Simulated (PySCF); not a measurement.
Constitutional and geometric isomers with formula C3H5N. Gas-phase values, no solvent. One relaxed conformer stands for each flexible species; it need not be the lowest. Strings in code marks are SMILES.

Level of theory: PySCF with PBE-D3(BJ)/def2-TZVP // PBE0-D4/def2-TZVP. All candidates: neutral, multiplicity 1. Excitations are Tamm–Dancoff values on a coarser integration grid. The basis has no diffuse functions, so Rydberg states are missing or too high.

```json
{
 "HOMO–LUMO gap": "5.52 eV",
 "T1 excitation (TDA)": "5.15 eV",
 "HOMO": "-5.79 eV"
}
```

Identify which member has these values.
A. `N=C1CC1`
B. `C#CCN`
C. `[H]/N=C\C=C` (C–C–C–N torsion 180°)
D. `C=C=NC`

B, `C#CCN`. The others give `N=C1CC1`: 4.30 eV, 3.91 eV, -5.68 eV; `[H]/N=C\C=C` (C–C–C–N torsion 180°): 3.78 eV, 3.43 eV, -6.18 eV; `C=C=NC`: 4.52 eV, 4.24 eV, -5.43 eV
